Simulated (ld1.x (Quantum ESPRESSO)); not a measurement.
**Configuration tests for Hf (Z = 72) (TM)**

Hf, norm-conserving Troullier–Martins (Kleinman–Bylander form), made with ld1.x (Quantum ESPRESSO) 7.5 (PBE, scalar-relativistic). Core [Kr] 4d10 4f14, reference 5s2 5p6 5d2 6s1 6p1. Waves: 5s (bound): rc 1.20 bohr; 5p (bound): rc 1.55 bohr; 5d (bound): rc 2.40 bohr. Local part: all-electron potential smoothed inside 2.35 bohr (lloc = -2). Core correction: none.

Occupied shells without a wave of their own: 6p, 6s. They enter only through the test configuration that unscreens the potential.

Energies are relative to the spin-unpolarised reference configuration 5s2 5p6 5d2 6s1 6p1; without spin polarisation the order of configurations can differ from experiment.

```
valence configuration  charge  ΔE all-electron (eV)  error AE − PS (meV)
  5s2 5p6 5d2 6s2 6p0       0                -3.826                 -283
  5s2 5p6 5d2 6s1 6p0      +1                 4.150                 +127
  5s2 5p6 5d2 6s0 6p0      +2                18.330                 +747
  5s2 5p6 5d2 6s0 6p1      +1                 8.829                 +465
  5s2 5p6 5d1 6s2 6p0      +1                 2.673                 -321
  5s2 5p5 5d2 6s2 6p0      +1                37.196                 -510
  5s1 5p6 5d2 6s2 6p0      +1                69.260                 -633
```

The 6p, 6s levels have no wave, so the channel is fitted at the deeper level alone: the likely source of the large errors.

The potential misses its own reference levels by up to 0.4 eV.

The run behind this took 2.2 s on one thread (processor not recorded).
